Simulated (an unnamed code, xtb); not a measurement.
## Relative energy of two isomers of C6H13F

We compare I, `CCCC(C)(C)F`, a singlet, with II, `CCC(C)(F)CC`, a singlet. Both are isolated molecules in the gas phase, relaxed with PBE0-D3(BJ)/def2-SVP; each stands in its lowest conformer found.

Estimate E(II) − E(I) at the level CCSD(T)/def2-SVP + ΔMP2/def2-TZVPP.

Too close to call at this level: CCSD(T)/def2-SVP + ΔMP2/def2-TZVPP gives E(II) − E(I) = +0.014 eV.

The same difference at several levels:

```tsv
level	geometry	E(II) − E(I) (eV)	departure from the last row (eV)	job, with rough time for the two
GFN2-xTB	GFN2-xTB	+0.042	+0.029	optimisation
HF/STO-3G	GFN2-xTB	+0.076	+0.063	single point, 0.42 s
r2SCAN-D4/def2-SVP	GFN2-xTB	+0.005	−0.009	single point, 4.6 s
PBE0-D3(BJ)/def2-SVP	PBE0-D3(BJ)/def2-SVP	+0.006	−0.008	optimisation, 42 s
HF/def2-SVP	PBE0-D3(BJ)/def2-SVP	+0.067	+0.053	part of the CCSD(T) run
MP2/def2-SVP	PBE0-D3(BJ)/def2-SVP	+0.011	−0.003	part of the CCSD(T) run
CCSD(T)/def2-SVP	PBE0-D3(BJ)/def2-SVP	+0.017	+0.003	single point
CCSD(T)/def2-SVP + ΔMP2/def2-TZVPP	PBE0-D3(BJ)/def2-SVP	+0.014		single point, 2.5 min
```

As drawn, both hold the same kinds of bond in the same numbers.

The largest departure from CCSD(T)/def2-SVP + ΔMP2/def2-TZVPP is that of HF/STO-3G, 0.063 eV. The last row adds to CCSD(T) the change of the MP2 difference between the two basis sets, here −0.003 eV.

With thermal terms from frequencies at re-optimised GFN2-xTB minima (ideal gas, soft modes damped towards free rotors, one conformer each, 298.15 K, 1 atm): on the last row, ΔE + ΔZPE = +0.023, ΔH = +0.019, ΔG = +0.036 eV.

The correlated steps freeze 7 core orbitals. Programs: unnamed code, xtb 6.7.1; the last row on 4 threads of Arm Neoverse V1 on a shared host.

Wall times with 20 atoms in the input: unnamed code (10 runs), 0.2 to 63 s each. They ran on 4 threads of Arm Neoverse V1. The times give a sense of scale. The machines were shared with other jobs. The unnamed code was a development build.
